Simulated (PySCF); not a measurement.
The same groups moved round the core (furan fluoro+boryl). Isolated molecules, 0 K electronic values unless said otherwise. One relaxed conformer stands for each flexible species; it need not be the lowest. Strings in code marks are SMILES. All members: neutral, multiplicity 1. Level: B3LYP-D3(BJ)/def2-TZVP // B3LYP-D3(BJ)/def2-SVP (PySCF). B3LYP has the VWN-RPA correlation part, as in Gaussian. Delta-SCF ions had no search for a lower state.  The removal energy is E(N − 1 electrons) − E(N electrons) at the parent's geometry; ε(HOMO) is measured against the vacuum level.

```tsv
species	−ε(HOMO) (eV)	vertical ionisation energy (Delta-SCF) (eV)
`Bc1coc(F)c1` (H–B–C–C torsion 0°)	6.87	9.13
`Bc1ccoc1F` (H–B–C–C torsion 180°)	6.91	9.15
`Bc1cocc1F` (H–B–C–C torsion 180°)	6.99	9.26
`Bc1ccc(F)o1` (H–B–C–O torsion 180°)	7.03	withheld
`Bc1cc(F)co1` (H–B–C–O torsion 0°)	7.12	9.33
`Bc1occc1F` (H–B–C–O torsion 180°)	7.19	9.40
```

Fit vertical ionisation energy (Delta-SCF) = a + b·x to the 5 complete rows by least squares, with x = −ε(HOMO) in eV. Give a, b and the rms residual, and predict the withheld value.

Means of the 5 rows: x̄ = 7.016, ȳ = 9.254 eV. Σ(x − x̄)² = 0.07432 and Σ(x − x̄)(y − ȳ) = 0.06228, so b = 0.838 and a = ȳ − b·x̄ = 3.375 eV. The rms residual is 0.015 eV. At x = 7.03 the line gives 9.27 eV. The run for `Bc1ccc(F)o1` (H–B–C–O torsion 180°) gave 9.23 eV, so the line is off by 0.04 eV, more than twice the rms residual.

Codes: PySCF.
